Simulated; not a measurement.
Basis sets compared for SiMe2(NHMe)2 (C₄H₁₄N₂Si). The state is a singlet with charge 0. Geometry PBE-D4/def2-SVP. The program on 4 threads of Arm Neoverse V1 on a shared host; times are rough, and most runs start from earlier orbitals.

```xyz
21

C    -1.8753    0.7218    1.0462
C     0.6649    2.1654    0.0280
C    -0.8533   -1.4149   -1.8043
C     1.9562   -1.2162    0.8253
N    -0.2777   -0.1335   -1.4463
N     0.6323   -0.7116    1.1320
Si   -0.2069    0.4935    0.1838
H    -2.4918    1.4685    0.5047
H    -1.7580    1.0816    2.0902
H    -2.4454   -0.2295    1.0764
H     0.7702    2.6405    1.0250
H     0.1005    2.8703   -0.6184
H     1.6815    2.0505   -0.4010
H    -0.2059    0.5299   -2.2202
H    -0.2887   -1.9146   -2.6239
H    -0.8030   -2.0905   -0.9248
H    -1.9240   -1.3683   -2.1232
H     0.3409   -0.8489    2.1018
H     2.0558   -2.3012    1.0560
H     2.1409   -1.1038   -0.2637
H     2.7870   -0.6891    1.3566
```

Binding counts from free atoms (C triplet, N quartet, Si triplet, H doublet) in the same basis, without a counterpoise term.

```json
{"level": "PBE-D4/def2-SVP", "functions": "172", "energy (Eh)": "-559.1196", "HOMO (eV)": "-4.74", "LUMO (eV)": "0.64", "binding per atom (eV)": "3.99", "wall time": "2.6 s"}
{"level": "PBE0-D4/def2-SVP", "functions": "172", "energy (Eh)": "-559.1950", "HOMO (eV)": "-6.16", "LUMO (eV)": "1.49", "binding per atom (eV)": "3.94", "wall time": "3.6 s"}
```

(1) Estimate the rows for PBE-D4/def2-TZVP (with forces), PBE0-D4/def2-TZVP.

Answers

(1) 
| level | functions | energy (Eh) | HOMO (eV) | LUMO (eV) | binding per atom (eV) | wall time |
| --- | --- | --- | --- | --- | --- | --- |
| PBE-D4/def2-TZVP (with forces) | 307 | -559.5313 | -4.99 | 0.03 | 3.97 | 5.5 s |
| PBE0-D4/def2-TZVP | 307 | -559.5976 | -6.33 | 0.81 | 3.92 | 9.5 s |
